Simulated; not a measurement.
Polarisability of the polonium ion Po4+, [Hg], at imaginary frequency. All-electron calculation, scalar-relativistic Kohn-Sham, LDA (Slater exchange, Perdew-Wang correlation), spin-polarised, spherical densities, finite nucleus; Fermi nuclear charge, rms radius 5.5628 fm. Program: a radial shooting solver on a logarithmic mesh with Libxc functionals. Response by self-consistent Sternheimer equations with the Hartree and adiabatic LDA kernel, the relativistic mass of each level held fixed and spin-orbit coupling left out.

w (hartree),alpha1(iw) (bohr^3),alpha2(iw) (bohr^5)
0.00266,7.149,16.05
0.0143,7.147,16.05
0.0360,7.133,16.04
0.0697,7.090,16.00
0.118,6.982,15.91
0.186,6.755,15.70
0.280,6.335,15.27
0.413,5.662,14.47
0.605,4.753,13.05
0.892,3.726,10.85
1.35,2.719,7.998
2.12,1.788,5.059
3.59,0.9723,2.633
6.94,0.3859,0.9925
17.5,0.09571,0.1978

Static values: alpha1 = 7.149 bohr^3 (1.059 angstrom^3; uncoupled 13.38), alpha2 = 16.05 bohr^5, alpha3 = 87.13 bohr^7.

Timing: the calculation behind this needed 3.2 s of wall time on one thread (processor not recorded).
